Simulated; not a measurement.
Reaction (formal hydrolysis of a C–N bond): `[CH3][Al]([F])[CH2]N` + H₂O → `[CH3][Al]([F])[CH2]O` + NH₃

Program: an electronic-structure code. Geometries: PBE0-D4/def2-TZVP. ΔE: electronic, gas phase. CCSD(T)/CBS adds triple-zeta CCSD(T) − MP2 to the extrapolated MP2 energy (def2 sets, frozen cores). This one scheme is used for every species. DFT in def2-TZVPP. B3LYP here is the variant with VWN-RPA as its local correlation; programs differ in this. Each species was taken in one conformer, which may not be the lowest.

```
             level  ΔE (kJ/mol)  difference from CCSD(T)/CBS
            PBE-D4         12.5                         -3.2
         r2SCAN-D4         11.0                         -4.7
           PBE0-D4         14.1                         -1.6
           ωB97X-V         10.3                         -5.4
           ωB97M-V         11.3                         -4.4
            B2PLYP         10.6                         -5.1
              PBE0         13.1                         -2.6
             B3LYP          8.3                         -7.4
     HF/def2-TZVPP          7.9                         -7.8
    MP2/def2-TZVPP         16.3                          0.6
   CCSD/def2-TZVPP         13.1                         -2.6
CCSD(T)/def2-TZVPP         13.4                         -2.3
     HF/def2-QZVPP          8.2                         -7.5
SCS-MP2/def2-QZVPP         14.9                         -0.8
     MP2/CBS(def2)         18.6                          2.9
    CCSD/CBS(def2)         15.3                         -0.4
       CCSD(T)/CBS         15.7                            0
```

Largest T1 diagnostic among the species: 0.011.

In def2-TZVPP, CCSD(T) changes the Hartree–Fock value by +5.6 kJ/mol (the triples alone add +0.4 kJ/mol) and MP2 changes it by +8.5 kJ/mol.

CCSD(T)/CBS has its own doubt, a few kJ/mol and more with outer-core shells, so smaller differences from it don't rank the levels.

Wall times of runs on species here (3 to 12 atoms): B97M-V/def2-TZVPP single point (3 runs), 0.55 to 8 s each; PBE-D4/def2-TZVPP single point (4 runs), 0.25 to 2.4 s each; wB97X-V/def2-TZVPP single point (4 runs), 0.5 to 8 s each; wB97M-V/def2-TZVPP single point (4 runs), 0.55 to 12 s each; PBE0-D4/def2-TZVP relaxation (4 runs), 0.8 s to 2.2 min each; CCSD(T)/def2-TZVPP single point (4 runs), 0.3 s to 2.9 min each. They ran on 2 to 4 threads of AMD EPYC 7R13 or Arm Neoverse V1 (where recorded). Some hosts were shared, and the program was a development build.
